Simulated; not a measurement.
Cost and result up the ladder for trans-NiH2(CO)2 (C₂H₂NiO₂) (7 atoms). Total charge 0; singlet. Geometry: PBE-D4/def2-SVP.

```xyz
7

Ni    0.008   -0.005    0.000
H    -0.314   -0.159    1.467
C    -0.926   -1.446   -0.356
O    -1.544   -2.391   -0.590
H     0.330    0.149   -1.468
C     0.924    1.447    0.356
O     1.521    2.405    0.591
```

The program on 2 threads of Intel Xeon Platinum 8375C on a shared host. Times are rough, and most runs start from the orbitals of an earlier one. ωB97X-V/def2-TZVP serves as the yardstick here, not as an exact answer. Differences are given only for rows in sets of like size (and for xTB, whose basis is part of the method), since another set adds its own error. Binding counts from free atoms at the same level (Ni triplet, H doublet, C triplet, O triplet; other spins of the atoms weren't run), without zero-point energy or a counterpoise term.

The 6-31G sets use Cartesian d functions. B3LYP takes the VWN-RPA correlation. Correlated methods freeze 9 core orbitals; core or outer-core shells of Ni are correlated, in sets that lack core-valence functions.

Correlated methods converge slowly with the basis.

```csv
level,functions,wall time,binding energy per atom (eV),difference from ωB97X-V/def2-TZVP (eV),remarks
HF/6-31G,69,1.3 s,1.74,–,–
PBE-D4/def2-SVP,97,1.5 s,4.80,–,–
B3LYP-D4/6-31G,69,2.2 s,4.03,–,–
BLYP-D4/def2-TZVP,181,2.5 s,4.51,0.21,–
PBE-D4/def2-TZVP,181,3.8 s,4.66,0.37,–
CAM-B3LYP-D4/def2-TZVP,181,4.1 s,4.29,0.00,–
B3LYP-D4/def2-TZVP,181,4.7 s,4.28,-0.01,–
PBE-D4/def2-TZVPD,220,4.8 s,4.66,0.37,–
BHLYP-D4/def2-TZVP,181,6 s,3.83,-0.46,–
PBE0-D4/def2-TZVPD,220,8.1 s,4.27,-0.02,–
r2SCAN-D4/def2-TZVPD,220,8.5 s,4.46,0.17,–
B97M-V/def2-TZVP,181,10 s,4.35,0.06,–
ωB97X-V/def2-TZVP,181,12 s,4.29,0.00,–
CCSD(T)/def2-TZVP,181,3.1 min,4.20,-0.09,test for broken spin undecided
```
